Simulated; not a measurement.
Reaction (formal exchange of groups at the Al–C bond): `O[CH2][AlH][Cl]` + `[CH3][Al]1[SiH2][SiH2]1` → `[Cl][AlH][Al]1[SiH2][SiH2]1` + ethanol

Isolated molecules relaxed with PBE0-D4/def2-TZVP; ΔE leaves out vibrations. CCSD(T)/CBS is the MP2 limit (def2-TZVPP, def2-QZVPP) plus CCSD(T) − MP2 in def2-TZVPP, frozen cores. Functionals use def2-TZVPP. B3LYP here is the variant with VWN-RPA as its local correlation; programs differ in this. Each species was taken in one conformer, which may not be the lowest.

```json
{"level": "r2SCAN-D4", "ΔE (kJ/mol)": "-9.4", "difference from CCSD(T)/CBS": "3.9"}
{"level": "B97M-V", "ΔE (kJ/mol)": "-9.2", "difference from CCSD(T)/CBS": "4.1"}
{"level": "PBE0-D4", "ΔE (kJ/mol)": "-18.7", "difference from CCSD(T)/CBS": "-5.4"}
{"level": "B3LYP-D4", "ΔE (kJ/mol)": "-8.7", "difference from CCSD(T)/CBS": "4.6"}
{"level": "r2SCAN0-D4", "ΔE (kJ/mol)": "-12.6", "difference from CCSD(T)/CBS": "0.7"}
{"level": "BHLYP-D4", "ΔE (kJ/mol)": "-13.9", "difference from CCSD(T)/CBS": "-0.6"}
{"level": "PBE-QIDH", "ΔE (kJ/mol)": "-17.6", "difference from CCSD(T)/CBS": "-4.3"}
{"level": "B3LYP", "ΔE (kJ/mol)": "-11.2", "difference from CCSD(T)/CBS": "2.1"}
{"level": "BHLYP", "ΔE (kJ/mol)": "-15.3", "difference from CCSD(T)/CBS": "-2.0"}
{"level": "LC-ωPBE", "ΔE (kJ/mol)": "-10.3", "difference from CCSD(T)/CBS": "3.0"}
{"level": "RPA@PBE/def2-TZVPP", "ΔE (kJ/mol)": "-22.3", "difference from CCSD(T)/CBS": "-9.0"}
{"level": "MP2/def2-TZVPP", "ΔE (kJ/mol)": "-7.8", "difference from CCSD(T)/CBS": "5.5"}
{"level": "SCS-MP2/def2-TZVPP", "ΔE (kJ/mol)": "-13.2", "difference from CCSD(T)/CBS": "0.1"}
{"level": "CCSD/def2-TZVPP", "ΔE (kJ/mol)": "-19.2", "difference from CCSD(T)/CBS": "-5.9"}
{"level": "CCSD(T)/def2-TZVPP", "ΔE (kJ/mol)": "-17.8", "difference from CCSD(T)/CBS": "-4.5"}
{"level": "CCSD/CBS(def2)", "ΔE (kJ/mol)": "-14.7", "difference from CCSD(T)/CBS": "-1.4"}
{"level": "CCSD(T)/CBS", "ΔE (kJ/mol)": "-13.3", "difference from CCSD(T)/CBS": "0"}
```

Largest T1 diagnostic among the species: 0.015.

At CCSD(T), def2-SVP lies −20.5 kJ/mol from the extrapolated value and def2-TZVPP −4.5 kJ/mol. From r2SCAN to r2SCAN0 (25 % exact exchange), in def2-TZVPP and without D4, ΔE moves by −3.3 kJ/mol.

CCSD(T)/CBS has its own doubt, a few kJ/mol and more with outer-core shells, so smaller differences from it don't rank the levels.

Wall-clock times of runs on species here (8 to 11 atoms): CCSD(T)/def2-SVP single point (4 runs), 2 to 3.5 s each; PBE0-D4/def2-TZVPP single point (4 runs), 2.2 to 4.5 s each; r2SCAN-D4/def2-TZVPP single point (4 runs), 3.1 to 7.5 s each; B97M-V/def2-TZVPP single point (4 runs), 5 to 14 s each; PBE0-D4/def2-TZVP relaxation (4 runs), 14 to 46 s each; PBE0-D4/def2-TZVP vibrational analysis (4 runs), 63 s to 3.6 min each. They ran on 2 to 4 threads of Arm Neoverse V2 or Intel Xeon at 2.6 GHz (where recorded). Some hosts were shared with other jobs. The program was a development build.
